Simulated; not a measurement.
Values are calculated unless marked as measured or tabulated.
The curium anion Cm- inside a hard spherical wall (all orbitals vanish at R), configuration held at [Rn] 5f7 6d2 7s2 and not refilled when levels cross. Level of theory: scalar-relativistic Kohn-Sham, LDA (Slater exchange, Perdew-Wang correlation), spin-polarised, spherical densities, finite nucleus; open shells are filled with parallel spins first (spin-orbit coupling, left out, can overturn this in heavy ions); Fermi nuclear charge, rms radius 5.8153 fm (a radial shooting solver on a logarithmic mesh with Libxc functionals). Eigenvalues in eV for spin up, with the zero of energy where the potential of the charges vanishes at infinity; a dash marks a level that is unbound or too diffuse for the functional's potential to be trusted. A positive occupied level is held by the wall or, in an anion where self-interaction has pushed it up, behind a barrier. The pressure on the wall is -dE/dV.

R (bohr)  E (hartree)  kinetic (hartree)    e(6p)   e(5f)   e(7s)  e(7p, empty)   e(6d)  e(7d, empty)  pressure (GPa)
15        -31184.3279          37302.058  -21.712  -2.804  -0.502         2.070   2.098         3.566         0.00908
12        -31184.3231          37302.071  -21.279  -2.369  -0.208         2.556   2.460         5.005          0.0475
10        -31184.3124          37302.115  -20.694  -1.779   0.202         3.242   2.959         6.831           0.212
8         -31184.2746          37302.277  -19.439  -0.510   1.177         4.848   4.069        10.552            1.28
7         -31184.2221          37302.488  -18.298   0.655   2.213         6.535   5.138        14.057            3.60
5         -31183.8085          37304.025  -13.761   5.471   8.155        16.016  10.115        30.815            44.2
3.5       -31181.6784          37312.332   -3.385  17.229  30.142        47.988  24.103        76.637             671
2         -31149.8261          37425.075   76.958  87.212  229.35        287.82  135.02        359.87           44400

Time and hardware: 8 timed runs behind this took 0.35 to 0.45 s of wall time each (median 0.39 s), on one thread (processor not recorded).
